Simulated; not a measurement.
1,2-elimination

Start structure (C3H10Si, singlet), relaxed at PBE0-D4/def2-TZVP:

```xyz
14
angstrom
Si -0.1484 0.4337 0.1636
C 1.6939 0.2790 0.4670
C -0.5170 0.3288 -1.6704
H -0.1972 -0.6345 -2.0776
H -0.6041 1.7654 0.6657
C -1.0757 -0.9037 1.0918
H 2.2471 1.0634 -0.0557
H 1.9263 0.3585 1.5319
H 2.0671 -0.6865 0.1138
H -1.5871 0.4359 -1.8644
H 0.0037 1.1153 -2.2224
H -0.8829 -0.8446 2.1659
H -0.7715 -1.8974 0.7508
H -2.1543 -0.8134 0.9400
```

The step: C₃H₁₀Si (C[SiH](C)C) → C₂H₆Si (C=[SiH]C) + CH₄; bonds formed: C2–H4; bonds broken: Si1–C2, C3–H4. Computed with an electronic-structure code (basis: def2-TZVPP and def2-QZVPP); correlated methods freeze the cores. Extrapolation: Hartree–Fock as exp(−7.88 √X), correlation as X^−2.97. Energies below are by CCSD(T) at an estimated basis limit (MP2 extrapolated from triple and quadruple zeta, plus CCSD(T) − MP2 in triple zeta).

Q: What are the electronic barrier and the energy of the step, from the start structure to the end structure? (Judge from chemistry; the value comes from the calculation.)

A: Computed: Barrier 94.98 kcal/mol; step energy 50.62 kcal/mol (uphill); reverse barrier, their difference, 44.36 kcal/mol. Barrier and step energy count from the start structure, the reverse barrier from the end structure.

The saddle point: One imaginary mode of 1537i cm⁻¹.
| pair | start (Å) | saddle (Å) | end (Å) |
| --- | --- | --- | --- |
| C2–H4 | 3.30 | 1.35 | 1.09 |
| Si1–C2 | 1.87 | 2.21 | 3.82 |
| C3–H4 | 1.09 | 1.72 | 3.63 |

Zero-point energy (harmonic, PBE0-D4): ZPE is 74.48 kcal/mol at the start and 70.07 kcal/mol at the saddle, so the barrier goes from 94.98 to 90.58 kcal/mol.

First-order rate constant out of the start structure at 698 K by transition-state theory, with harmonic vibrational free energies alone and no tunnelling: ΔA‡ = 89.18 kcal/mol, so k = (kB T/h) exp(−ΔA‡/kB T) ≈ 10^-15 s⁻¹ (an order of magnitude at best: rotation, the number of equivalent paths and anharmonicity are left out).

The T1 diagnostic stays at or below 0.012. The restricted Hartree–Fock reference is unstable towards an unrestricted one at one or more of these structures.

For scale, one of the runs: CCSD(T)/def2-TZVPP, 275 basis functions, launched by `dft run in.yaml --threads 4 --pin off --events-out ev --progress --plain --max-ram 9574MiB`. Hardware: 4 CPU threads of an Arm Neoverse V1, shared host. Wall time 2.7 min; peak host memory 7.4 GiB.
